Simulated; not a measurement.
Kinetic energies: the exact non-interacting value of the Kohn-Sham orbitals and orbital-free approximations, as 100 (|E| - |E exact|)/|E exact|, negative where the magnitude is too small. Species: Mt4+ [Rn] 5f14 6d5; Ce4+ [Xe]; Pd [Kr] 4d10. All-electron calculation, non-relativistic Kohn-Sham, LDA (Slater exchange, Perdew-Wang correlation), spin-polarised, spherical densities, point nucleus. Program: a radial shooting solver on a logarithmic mesh with Libxc functionals. Every spin shell is full or empty, so the densities are truly spherical. Functionals are evaluated on that one density, not self-consistently.

| functional | Mt4+ | Ce4+ | Pd |
|---|---|---|---|
| exact (hartree) | 38365.2 | 8556.52 | 4932.23 |
| Thomas-Fermi | -4.17 | -5.13 | -5.43 |
| TF + vW/5 | +2.21 | +2.79 | +3.10 |
| LC94 | +0.04 | +0.01 | +0.06 |
| APBEK | +0.05 | +0.05 | +0.12 |
| Thakkar | -0.86 | -0.68 | -0.55 |
| Pearson | -0.75 | -0.93 | -0.95 |
| LKT | +14.17 | +18.07 | +19.77 |
| PG1 | +11.01 | +14.15 | +15.55 |
| DePristo-Kress | -0.20 | -0.17 | -0.09 |
| Ernzerhof | -0.45 | -0.47 | -0.40 |

Cost: 3 timed runs behind this took 0.17 to 0.3 s of wall time each, on one thread (processor not recorded).
